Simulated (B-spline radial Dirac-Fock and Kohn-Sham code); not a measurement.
## Photoelectron lines of Rn⁴⁺ at 8690 eV

System: Rn⁴⁺, configuration 1s2 2s2 2p6 3s2 3p6 3d10 4s2 4p6 4d10 4f14 5s2 5p6 5d10 6s2 6p2.

Input file task.json (cfg lists n, l and occupation; rrms is the nuclear radius in fm):

```json
{"items": [{
  "Z": 86,
  "q": 4,
  "cfg": [[1, 0, 2], [2, 0, 2], [2, 1, 6], [3, 0, 2], [3, 1, 6], [3, 2, 10], [4, 0, 2], [4, 1, 6], [4, 2, 10], [4, 3, 14], [5, 0, 2], [5, 1, 6], [5, 2, 10], [6, 0, 2], [6, 1, 2]],
  "A": 222,
  "rrms": 5.6915,
  "do": ["binding", "quiet", "photo"],
  "hv": [21.22, 31.6, 39.1, 166.0, 236.0, 2984.4, 4390.0, 5414.7, 6010.0, 8690.0, 15000, 22162.9, 40000, 59318.2, 88600.0, 150000]
}]}
```

Launch: `python xray_run.py task.json out`

Method: Dirac-Hartree-Slater photoionisation with all multipoles and Dirac-Fock thresholds. Computed with a B-spline atomic structure program. The asymmetry parameter β is from the dipole term alone. Kinetic energies are from the vacuum level. Open shells are spread statistically over j, without multiplet splitting.

The last column is dσ/dΩ = σ/(4π) · [1 + β P₂(cos θ)] at θ = 90° from the polarisation vector of linearly polarised light.

```
subshell  electrons  binding (eV)  kinetic (eV)  σ (kb)     β  dσ/dΩ (kb/sr)
      3s          2        4536.1        4153.9    6.13  1.88         0.0303
   3p1/2          2        4210.7        4479.3    8.71  1.58          0.144
   3p3/2          4        3589.7        5100.3    16.2  1.68          0.205
   3d3/2          4        3067.6        5622.4    11.8  1.31          0.324
   3d5/2          6        2939.6        5750.4    15.3  1.21          0.479
      4s          2        1151.3        7538.7    1.83  1.89        0.00803
   4p1/2          2        1007.6        7682.4    2.26  1.66         0.0309
   4p3/2          4         850.2        7839.8    3.98  1.76         0.0382
   4d3/2          4         617.8        8072.2    2.44  1.35         0.0632
   4d5/2          6         588.5        8101.5    3.16  1.21         0.0997
   4f5/2          6         282.7        8407.3   0.387  0.82         0.0181
   4f7/2          8         275.9        8414.1   0.469  0.79         0.0226
      5s          2         268.0        8422.0   0.441  1.89        0.00189
   5p1/2          2         213.9        8476.1   0.491  1.66        0.00658
   5p3/2          4         181.2        8508.8   0.834  1.77        0.00769
   5d3/2          4         100.5        8589.5   0.389  1.35         0.0101
   5d5/2          6         96.08        8593.9   0.497  1.20         0.0158
      6s          2         66.24        8623.8  0.0868  1.89       0.000371
   6p1/2       0.67         53.03        8637.0  0.0285  1.67       0.000379
   6p3/2       1.33         47.72        8642.3  0.0489  1.77       0.000445
```

Branching ratios of the spin-orbit partners (statistical value in brackets): 3p 1.86 (2.00), 3d 1.30 (1.50), 4p 1.76 (2.00), 4d 1.29 (1.50), 4f 1.21 (1.33), 5p 1.70 (2.00), 5d 1.28 (1.50), 6p 1.72 (2.00).
